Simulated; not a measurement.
## Correcting a cheap level on molecular compounds of O

The atomisation energy (no zero-point term) in kJ/mol of 7 molecular compounds of O: x at r2SCAN-D4/def2-TZVPP, y at CCSD(T)/CBS estimate. Shapes, held fixed at every level: PBE0-D4/def2-TZVP. Flexible molecules stand in one conformer, not always the lowest. Programs: an electronic-structure code.

| molecule | x (kJ/mol) | y (kJ/mol) |
| --- | --- | --- |
| C2H6O (dimethyl ether) | 3341 | 3341 |
| C4H6O (vinyl ether) | 4638 | 4608 |
| C2H5BO3 (SMILES C=COB(O)O) | 4912 | ? |
| C2H7BO3 (monoethyl borate) | 5493 | 5475 |
| C5H8O (allyl vinyl ether) | 5864 | 5836 |
| C5H10O (vinyl isopropyl ether) | 6495 | 6470 |
| C5H12O (tert-butyl methyl ether) | 7079 | 7068 |

Fit y = c + s·x to the known rows and predict y for C2H5BO3.


1. Means of the 6 rows: x = 5485.00, y = 5466.3.
2. Σ(Δx)² = 9018786, Σ(Δx·Δy) = 8990656, so the slope is 8990656/9018786 = 0.99688.
3. Intercept: 5466.3 − (0.99688) × 5485.00 = -1.6. The largest residual of the fit is 14.
4. C2H5BO3: -1.6 + 0.99688 × 4912 = 4895 kJ/mol.

CCSD(T)/CBS estimate gives 4883 kJ/mol, so the prediction is off by +12 kJ/mol, within the largest residual. Uncorrected, r2SCAN-D4/def2-TZVPP misses C2H5BO3 by +29 kJ/mol, and the other rows by 19 on average. The line removes about 60 % of this miss. Left out in turn, the other rows are missed by 16 kJ/mol on average, hardly better than no correction. The CBS estimate extrapolates MP2 from def2-TZVPP and def2-QZVPP and adds CCSD(T) − MP2 in the triple-zeta set, cores frozen.

Time and hardware: 21 timed runs behind this (inputs of 9 to 18 atoms) needed 1.9 s to 6.7 min of wall time each (median 9 s), on 2 to 4 threads of various AMD EPYC, Arm Neoverse and Intel Xeon processors, plus one NVIDIA H100 GPU for 6 of the runs. The hosts and some GPUs were shared, and the program was a development build.
